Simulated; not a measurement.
Values are calculated unless marked as measured or tabulated.
Problem. Mean orbital radii <r> (bohr) of the astatine ion At14+, [Xe] 4f14 5d3, of relativity; Dirac values are averaged over j with weights 2j + 1. Spin-unpolarised spherical Kohn-Sham, PBE, point nucleus unless stated (finite: rms radius 5.5391 fm), a radial shooting solver on a logarithmic mesh with Libxc functionals. A level marked "c x" has the speed of light scaled by that factor and shares open shells by 2j + 1; other Dirac levels either fill j = l - 1/2 first or share by 2j + 1.

| shell | non-rel. |
|---|---|
| 2s | 0.07474 |
| 2p | 0.06309 |
| 3s | 0.1873 |
| 3p | 0.1780 |
| 3d | 0.1548 |
| 4s | 0.4056 |
| 4p | 0.4069 |
| 4d | 0.4075 |
| 4f | 0.4049 |
| 5s | 0.8387 |
| 5p | 0.8738 |
| 5d | 0.9592 |

Give the values at the level "Dirac, c x 0.85".

Solution. 
shell  Dirac, c x 0.85  change of magnitude (%)
2s             0.05856                   -21.65
2p             0.05605                   -11.15
3s              0.1552                   -17.16
3p              0.1625                    -8.72
3d              0.1521                    -1.79
4s              0.3430                   -15.45
4p              0.3768                    -7.41
4d              0.4044                    -0.77
4f              0.4169                    +2.97
5s              0.7266                   -13.37
5p              0.8243                    -5.66
5d              0.9649                    +0.59

Run times: of two timed runs behind this, the shorter took 0.13 s of wall time and the longer 0.2 s, on one thread (processor not recorded).
